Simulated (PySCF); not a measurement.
Finite-field polarisability of As⁻ (arsenic, charge -1)

[Ar] 3d10 4s2 4p4, high-spin 3P determinant. Computed with PySCF 2.14 in def2-TZVPPD (7s5p5d1f, 54 functions), with no relativity, point nucleus. Frozen: [Ar] 3d10. Energy changes in a uniform field (μhartree):

```csv
axis,F (au),HF,MP2,CCSD,CCSD(T)
x,0.002,-96.708,-96.121,-96.088,-96.148
x,0.004,-386.781,-384.420,-384.291,-384.528
y,0.0018,-96.434,-96.440,-97.168,-97.485
y,0.0036,-385.641,-385.640,-388.547,-389.811
```

By symmetry the remaining axis equals x.

Question: Derive α along x at CCSD(T) from the two fields.

Answer: With ΔE = −αF²/2 − γF⁴/24, α = −(16 ΔE(F) − ΔE(2F))/(6F²) = 48.08 bohr³.

Question: And the mean polarisability at each level?

Answer: The components xx, yy, zz at CCSD(T) are 48.08, 60.18, 48.08, the third axis being equal by symmetry to one of the two computed. Means: HF 52.08, MP2 51.89, CCSD 52.03, CCSD(T) 52.11 bohr³.

The polarisability of an anion needs two sets of diffuse s and p functions; this basis lacks them, so these values show the method and not the converged property.
